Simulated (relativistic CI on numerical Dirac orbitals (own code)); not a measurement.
Forbidden lines of Fr XLI

Computed by Dirac-Coulomb-Breit CI, separate exchange-only KLI orbitals for each configuration, a model potential for QED, unscaled Slater integrals (own radial code, finite nucleus).

Configurations in the expansion (outside the closed core [Ar] 3d10): 4s2.4p6.4d10.4f, 4s2.4p6.4d9.4f2, 4s2.4p6.4d10.5s, 4s2.4p5.4d10.4f2, 4s2.4p6.4d10.5p, 4s.4p6.4d10.4f2, 4s2.4p4.4d10.4f3, 4s2.4p6.4d10.5d, 4s2.4p6.4d9.4f.5s, 4s2.4p6.4d8.4f2.5s, 4s2.4p6.4d10.5f, 4s2.4p6.4d9.5s2, 4s2.4p6.4d9.4f.5p, 4p6.4d10.4f3, 4s2.4p6.4d9.5s.5p, 4s2.4p6.4d10.5g. Levels of other configurations are missing.

```csv
λ vac (Å),Lower,Upper,Type,A (s⁻¹),gf,Branching (%)
44.452,4s2.4p6.4d10.4f 2F°_5/2 [1],4s2.4p6.4d9.4f2 4D_1/2 [29],M2,1.39e+05,8.25e-08,91.2
44.786,4s2.4p6.4d10.4f 2F°_7/2 [2],4s2.4p6.4d9.4f2 2H_11/2 [42],M2,8.85e+03,3.19e-08,33.9
44.963,4s2.4p6.4d10.4f 2F°_7/2 [2],4s2.4p6.4d9.4f2 2H_11/2 [40],M2,6.02e+04,2.19e-07,79.4
45.720,4s2.4p6.4d10.4f 2F°_7/2 [2],4s2.4p6.4d9.4f2 4H_11/2 [32],M2,8.02e+03,3.02e-08,41.5
45.753,4s2.4p6.4d10.4f 2F°_5/2 [1],4s2.4p6.4d9.4f2 4P_1/2 [14],M2,1.73e+04,1.09e-08,93.6
47.169,4s2.4p6.4d10.4f 2F°_7/2 [2],4s2.4p6.4d9.4f2 4H_11/2 [19],M2,3.04e+03,1.22e-08,36.8
745.04,4s2.4p6.4d9.4f2 4H_9/2 [7],4s2.4p6.4d9.4f2 4H_11/2 [32],M1,2.16e+03,2.15e-06,11.2
783.52,4s2.4p6.4d9.4f2 4F_9/2 [13],4s2.4p6.4d9.4f2 2H_11/2 [40],M1,5.36e+03,5.92e-06,7.1
881.89,4s2.4p6.4d9.4f2 2K_13/2 [6],4s2.4p6.4d9.4f2 2H_11/2 [26],M1,3.42e+03,4.78e-06,30.4
890.86,4s2.4p6.4d9.4f2 4H_13/2 [20],4s2.4p6.4d9.4f2 4H_13/2 [45],M1,3.19e+03,5.32e-06,37.6
898.69,4s2.4p6.4d9.4f2 2K_13/2 [6],4s2.4p6.4d9.4f2 4I_13/2 [24],M1,5.01e+03,8.49e-06,39.9
1032.6,4s2.4p6.4d9.4f2 4K_15/2 [16],4s2.4p6.4d9.4f2 2L_17/2 [35],M1,8.59e+03,2.47e-05,82.6
1109.5,4s2.4p6.4d9.4f2 4H_11/2 [19],4s2.4p6.4d9.4f2 2I_13/2 [37],M1,4.26e+03,1.10e-05,38.4
1144.4,4s2.4p6.4d10.4f 2F°_5/2 [1],4s2.4p6.4d10.4f 2F°_7/2 [2],M1,7.67e+03,1.20e-05,100.0
1150.9,4s2.4p6.4d9.4f2 4I_11/2 [9],4s2.4p6.4d9.4f2 2H_11/2 [26],M1,5.35e+03,1.27e-05,47.6
1179.6,4s2.4p6.4d9.4f2 4I_11/2 [9],4s2.4p6.4d9.4f2 4I_13/2 [24],M1,7.53e+03,2.20e-05,60.0
1368.7,4s2.4p6.4d9.4f2 4H_9/2 [17],4s2.4p6.4d9.4f2 4H_11/2 [32],M1,7.72e+03,2.60e-05,40.0
1491.7,4s2.4p6.4d9.4f2 4H_9/2 [7],4s2.4p6.4d9.4f2 4H_11/2 [19],M1,4.97e+03,1.99e-05,60.2
1554.0,4s2.4p6.4d9.4f2 2K_13/2 [6],4s2.4p6.4d9.4f2 4K_15/2 [16],M1,6.39e+03,3.70e-05,100.0
1601.1,4s2.4p6.4d9.4f2 4I_11/2 [9],4s2.4p6.4d9.4f2 4H_13/2 [20],M1,2.09e+03,1.12e-05,69.3
```

Terms are leading LS components. Brackets give the number of a level in order of energy, since labels repeat. The list gives strong lines, with weight on those to low levels, among the lowest 200 of 1911 levels, so that lines to higher ones, which can be the strongest, are missing. Levels whose partners in the same complex of configurations lie outside the list can be far off, and so can their lines. Rates are taken at the computed energies, electric ones in the length gauge.

At this charge energies of transitions that change n are usually good to better than 1 %, and those within a shell (Δn = 0) to a few per cent.

LS names give the leading component of a level, which can be under half, so a name can repeat, a term be missing and a line seem to break the LS rules.

Time and hardware: the run behind this took 1.9 s of wall time on one thread (processor not recorded).
